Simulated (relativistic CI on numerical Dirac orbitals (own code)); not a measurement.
**Line list: Electric-dipole lines, Th LXXXVIII**

Calculated at this level of theory: Dirac-Coulomb-Breit CI, separate exchange-only KLI orbitals for each configuration, a model potential for QED, unscaled Slater integrals (own radial code, finite nucleus).

CI space (outside the closed core 1s2): 2s, 2p, 3s, 3p, 3d, 4s, 4p, 4d, 4f, 5s, 5p, 5d, 5f, 5g. Levels of other configurations are missing.

| λ vac (nm) | Lower | Upper | A (s⁻¹) | E lower (eV) | E upper (eV) |
| --- | --- | --- | --- | --- | --- |
| 0.05158 | 2p 2P°_1/2 [2] | 4d 2D_3/2 [12] | 1.39e+15 | 273.9 | 24311.0 |
| 0.05436 | 2p 2P°_3/2 [3] | 5d 2D_5/2 [21] | 5.70e+14 | 4031.3 | 26841.0 |
| 0.06077 | 2p 2P°_3/2 [3] | 4d 2D_5/2 [14] | 1.24e+15 | 4031.3 | 24434.2 |
| 0.06534 | 2s 2S_1/2 [1] | 3p 2P°_3/2 [6] | 1.02e+15 | 0.0 | 18976.1 |
| 0.06625 | 2p 2P°_1/2 [2] | 3d 2D_3/2 [7] | 3.84e+15 | 273.9 | 18987.3 |
| 0.06945 | 2s 2S_1/2 [1] | 3p 2P°_1/2 [5] | 1.89e+15 | 0.0 | 17852.9 |
| 0.08133 | 2p 2P°_3/2 [3] | 3d 2D_5/2 [8] | 3.81e+15 | 4031.3 | 19276.7 |
| 0.08290 | 2p 2P°_3/2 [3] | 3d 2D_3/2 [7] | 6.29e+14 | 4031.3 | 18987.3 |
| 0.09017 | 2p 2P°_3/2 [3] | 3s 2S_1/2 [4] | 6.82e+14 | 4031.3 | 17781.6 |
| 0.13892 | 3p 2P°_1/2 [5] | 5d 2D_3/2 [19] | 1.81e+14 | 17852.9 | 26777.9 |
| 0.15764 | 3p 2P°_3/2 [6] | 5d 2D_5/2 [21] | 2.08e+14 | 18976.1 | 26841.0 |
| 0.15787 | 3d 2D_3/2 [7] | 5f 2F°_5/2 [20] | 2.77e+14 | 18987.3 | 26841.0 |
| 0.16326 | 3d 2D_5/2 [8] | 5f 2F°_7/2 [23] | 2.73e+14 | 19276.7 | 26871.1 |
| 0.19003 | 3s 2S_1/2 [4] | 4p 2P°_3/2 [11] | 1.11e+14 | 17781.6 | 24306.1 |
| 0.19198 | 3p 2P°_1/2 [5] | 4d 2D_3/2 [12] | 3.17e+14 | 17852.9 | 24311.0 |
| 0.20474 | 3s 2S_1/2 [4] | 4p 2P°_1/2 [10] | 2.43e+14 | 17781.6 | 23837.4 |
| 0.22716 | 3p 2P°_3/2 [6] | 4d 2D_5/2 [14] | 4.16e+14 | 18976.1 | 24434.2 |
| 0.22763 | 3d 2D_3/2 [7] | 4f 2F°_5/2 [13] | 8.11e+14 | 18987.3 | 24434.1 |
| 0.23240 | 3p 2P°_3/2 [6] | 4d 2D_3/2 [12] | 7.48e+13 | 18976.1 | 24311.0 |
| 0.23770 | 3d 2D_5/2 [8] | 4f 2F°_7/2 [15] | 8.23e+14 | 19276.7 | 24492.8 |
| 0.24040 | 3d 2D_5/2 [8] | 4f 2F°_5/2 [13] | 5.39e+13 | 19276.7 | 24434.1 |
| 0.25653 | 3p 2P°_3/2 [6] | 4s 2S_1/2 [9] | 1.84e+14 | 18976.1 | 23809.2 |
| 0.30755 | 2s 2S_1/2 [1] | 2p 2P°_3/2 [3] | 6.67e+13 | 0.0 | 4031.3 |
| 0.41800 | 4s 2S_1/2 [9] | 5p 2P°_3/2 [18] | 2.33e+13 | 23809.2 | 26775.3 |
| 0.42166 | 4p 2P°_1/2 [10] | 5d 2D_3/2 [19] | 5.54e+13 | 23837.4 | 26777.9 |
| 0.45434 | 4s 2S_1/2 [9] | 5p 2P°_1/2 [17] | 5.55e+13 | 23809.2 | 26538.1 |
| 0.48911 | 4p 2P°_3/2 [11] | 5d 2D_5/2 [21] | 8.54e+13 | 24306.1 | 26841.0 |
| 0.49007 | 4d 2D_3/2 [12] | 5f 2F°_5/2 [20] | 1.47e+14 | 24311.0 | 26841.0 |
| 0.50160 | 4p 2P°_3/2 [11] | 5d 2D_3/2 [19] | 1.60e+13 | 24306.1 | 26777.9 |
| 0.50877 | 4d 2D_5/2 [14] | 5f 2F°_7/2 [23] | 1.55e+14 | 24434.2 | 26871.1 |
| 0.50877 | 4f 2F°_5/2 [13] | 5g 2G_7/2 [22] | 2.52e+14 | 24434.1 | 26871.1 |
| 0.51745 | 4f 2F°_7/2 [15] | 5g 2G_9/2 [24] | 2.55e+14 | 24492.8 | 26888.8 |
| 0.52131 | 4f 2F°_7/2 [15] | 5g 2G_7/2 [22] | 8.96e+12 | 24492.8 | 26871.1 |
| 0.55672 | 4d 2D_3/2 [12] | 5p 2P°_1/2 [17] | 3.06e+13 | 24311.0 | 26538.1 |
| 0.55899 | 4p 2P°_3/2 [11] | 5s 2S_1/2 [16] | 6.08e+13 | 24306.1 | 26524.1 |
| 1.0380 | 3s 2S_1/2 [4] | 3p 2P°_3/2 [6] | 1.07e+13 | 17781.6 | 18976.1 |
| 1.0929 | 3p 2P°_1/2 [5] | 3d 2D_3/2 [7] | 6.20e+12 | 17852.9 | 18987.3 |
| 2.4951 | 4s 2S_1/2 [9] | 4p 2P°_3/2 [11] | 2.63e+12 | 23809.2 | 24306.1 |
| 2.6180 | 4p 2P°_1/2 [10] | 4d 2D_3/2 [12] | 1.94e+12 | 23837.4 | 24311.0 |
| 4.1242 | 3p 2P°_3/2 [6] | 3d 2D_5/2 [8] | 1.44e+11 | 18976.1 | 19276.7 |
| 4.9361 | 5s 2S_1/2 [16] | 5p 2P°_3/2 [18] | 8.62e+11 | 26524.1 | 26775.3 |
| 5.1706 | 5p 2P°_1/2 [17] | 5d 2D_3/2 [19] | 6.89e+11 | 26538.1 | 26777.9 |
| 9.6802 | 4p 2P°_3/2 [11] | 4d 2D_5/2 [14] | 4.79e+10 | 24306.1 | 24434.2 |
| 18.880 | 5p 2P°_3/2 [18] | 5d 2D_5/2 [21] | 1.77e+10 | 26775.3 | 26841.0 |
| 19.647 | 5d 2D_3/2 [19] | 5f 2F°_5/2 [20] | 1.21e+10 | 26777.9 | 26841.0 |

Terms are leading LS components. Brackets give the number of a level in order of energy, since labels repeat. The list gives strong lines, with weight on those to low levels, without lines whose two gauges differ by over a factor of 2.5. Levels whose partners in the same complex of configurations lie outside the list can be far off, and so can their lines. Rates are taken at the computed energies, electric ones in the length gauge.

At this charge energies of transitions that change n are usually good to better than 1 %, and those within a shell (Δn = 0) to a few per cent.

Time and hardware: the calculation behind this took 0.39 s (wall time) on one thread (processor not recorded).
